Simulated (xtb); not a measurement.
xtb input (GFN1-xTB):

```bash
xtb mol.xyz --gfn 1 --sp --chrg 1 --uhf 1
```
mol.xyz:
```
2

N     -0.00000000    -0.00000000    -1.00555951
P      0.00000000     0.00000000     0.46926111
```

End of the output:

```
         :::::::::::::::::::::::::::::::::::::::::::::::::::::
         ::                     SUMMARY                     ::
         :::::::::::::::::::::::::::::::::::::::::::::::::::::
         :: total energy              -5.072778701745 Eh    ::
         :: gradient norm              0.006658527308 Eh/a0 ::
         :: HOMO-LUMO gap              3.387621053087 eV    ::
         ::.................................................::
         :: SCC energy                -5.126755834704 Eh    ::
         :: -> electrostatic           0.211481317621 Eh    ::
         :: repulsion energy           0.054269860363 Eh    ::
         :: dispersion energy         -0.000292727405 Eh    ::
         :: halogen bond corr.         0.000000000000 Eh    ::
         :: add. restraining           0.000000000000 Eh    ::
         :: total charge               1.000000000002 e     ::
         :::::::::::::::::::::::::::::::::::::::::::::::::::::

           -------------------------------------------------
          |                Property Printout                |
           -------------------------------------------------

    * Orbital Energies and Occupations

         #    Occupation            Energy/Eh            Energy/eV
      -------------------------------------------------------------
         1        2.0000           -1.2701810             -34.5634
         2        2.0000           -1.1095458             -30.1923
         3        2.0000           -0.9244194             -25.1547
         4        2.0000           -0.9244194             -25.1547
         5        1.0000           -0.8976576             -24.4265 (HOMO)
         6                         -0.7731648             -21.0389 (LUMO)
         7                         -0.7731648             -21.0389
         8                         -0.6022304             -16.3875
         9                         -0.5642966             -15.3553
        10                         -0.5642966             -15.3553
        11                         -0.3916617             -10.6577
        12                         -0.3916617             -10.6577
        13                          1.0243306              27.8735
      -------------------------------------------------------------
                  HL-Gap            0.1244928 Eh            3.3876 eV
             Fermi-level           -0.8730602 Eh          -23.7572 eV

  Mulliken/CM5 charges         n(s)   n(p)   n(d)
     1N     0.44539  0.37475   1.558  2.997  0.000
     2P     0.55461  0.62525   1.861  2.255  0.329

Wiberg/Mayer (AO) data.
Note: The following floating-point exceptions are signalling: IEEE_DENORMAL
normal termination of xtb
largest (>0.10) Wiberg bond orders for each atom

 ---------------------------------------------------------------------------
     #   Z sym  total        # sym  WBO       # sym  WBO       # sym  WBO
 ---------------------------------------------------------------------------
     1   7 N    3.074 --     2 P    3.074
     2  15 P    3.074 --     1 N    3.074
 ---------------------------------------------------------------------------

Topologies differ in total number of bonds
Writing topology from bond orders to xtbtopo.mol

 dipole moment from electron density (au)
     X       Y       Z
   0.0000  -0.0000   0.8323  total (Debye):    2.116

           -------------------------------------------------
          | TOTAL ENERGY               -5.072778701745 Eh   |
          | GRADIENT NORM               0.006658527308 Eh/α |
          | HOMO-LUMO GAP               3.387621053087 eV   |
           -------------------------------------------------

------------------------------------------------------------------------
------------------------------------------------------------------------
 total:
 SCF:
```
